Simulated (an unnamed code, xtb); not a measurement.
## Ligand exchange: SiH(CH3)F2 + C2H2FN → SiHF3 + C3H5N

Species: SiH(CH3)F2, singlet; C2H2FN (fluoroacetonitrile) `N#CCF`, singlet; SiHF3 `F[SiH](F)F`, singlet; C3H5N (propanenitrile) `CCC#N`, singlet. The partners trade CH3 for F: Si–CH3 and C–F bonds give way to Si–F and C–CH3.

Shapes, held fixed at every level: PBE0-D4/def2-TZVP. Programs: unnamed code, xtb 6.7.1. The zero-point and thermal change to 298 K, harmonic and unscaled (PBE0-D4/def2-TZVP), is +5.0 kJ/mol.

```tsv
level	kind	ΔH(298 K) (kJ/mol)	less CCSD(T)/CBS estimate	core time (sum over the molecules)
GFN0-xTB	semi-empirical	-107.3	+110.4	–
PBE-D4/def2-TZVPP	GGA	-193.9	+23.8	14 s
r2SCAN-D4/def2-TZVPP	meta-GGA	-207.5	+10.2	27 s
PBE0-D4/def2-TZVPP	global hybrid	-202.4	+15.3	16 s
wB97M-V/def2-TZVPP	range-separated hybrid	-206.4	+11.3	58 s
B2PLYP/def2-TZVPP	double hybrid	-211.8	+5.9	27 s
MP2/def2-TZVPP	perturbation theory	-224.2	-6.5	–
CCSD(T)/CBS estimate	coupled cluster or CI	-217.7	0.0	6.8 min
```

The highest level, CCSD(T)/CBS estimate, gives ΔH(298 K) = -217.7 kJ/mol; the levels span -224.2 to -107.3. GFN0-xTB strays far from the other rows. The column of differences is taken from that level and isn't an error. No measured value is set beside it here. The CBS estimate extrapolates MP2 from def2-TZVPP and def2-QZVPP and adds CCSD(T) − MP2 in the triple-zeta set, cores frozen. Core time is wall time times threads, on shared x86 and Arm servers, and rough.

48 of the runs behind this needed 1 to 4 threads of various AMD EPYC, Arm Neoverse and Intel Xeon processors (where recorded), plus one NVIDIA H100 GPU for one of the runs. Some hosts and some GPUs were shared with other jobs. The unnamed code was a development build.
